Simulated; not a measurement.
All-electron atom: a nucleus of charge 105.3 with 103 electrons in [Rn] 5f14 6d2 7s1. Method: scalar-relativistic Kohn-Sham, SCAN, spin-polarised, spherical densities, finite nucleus; open shells are filled with parallel spins first (spin-orbit coupling, left out, can overturn this in heavy ions); meta-GGA in the generalised Kohn-Sham scheme; Fermi nuclear charge, rms radius 5.96 fm (estimated from 0.836 A^(1/3) + 0.57 fm); computed with a radial shooting solver on a logarithmic mesh with Libxc functionals.

Unscreened Slater integrals over Kohn-Sham orbitals (eV). They are taken over the spin-up orbitals.

\begin{tabular}{lr}
integral & value \\ \hline
F0(6d,6d) & 11.848 \\
F2(6d,6d) & 6.3481 \\
F4(6d,6d) & 4.2367 \\
F0(6d,7s) & 10.201 \\
G2(6d,7s) & 3.8877 \\
F0(6d,5f) & 14.776 \\
F2(6d,5f) & 4.3456 \\
F4(6d,5f) & 2.1722 \\
G1(6d,5f) & 1.8526 \\
G3(6d,5f) & 1.5114 \\
G5(6d,5f) & 1.1745 \\
F0(6d,6p) & 13.731 \\
F2(6d,6p) & 6.6060 \\
G1(6d,6p) & 7.2994 \\
G3(6d,6p) & 4.5771 \\
F0(7s,7s) & 9.2907 \\
F0(7s,5f) & 11.761 \\
G3(7s,5f) & 0.63991 \\
F0(7s,6p) & 11.143 \\
G1(7s,6p) & 1.4169 \\
F0(5f,5f) & 27.841 \\
F2(5f,5f) & 13.954 \\
F4(5f,5f) & 9.1907 \\
F6(5f,5f) & 6.7828 \\
F0(5f,6p) & 20.297 \\
F2(5f,6p) & 8.3827 \\
G2(5f,6p) & 4.7170 \\
G4(5f,6p) & 3.5913 \\
F0(6p,6p) & 17.439 \\
F2(6p,6p) & 9.5718 \\
\end{tabular}

Derived for the open shells (J is the average intra-shell exchange parameter used in DFT+U). 6d: Racah B = F2/49 - 5 F4/441 = 0.08152 eV, C = 35 F4/441 = 0.3362 eV, C/B = 4.12, F4/F2 = 0.667, J = (F2 + F4)/14 = 0.7561 eV.

The run behind this needed 0.5 s of wall time on one thread (processor not recorded).
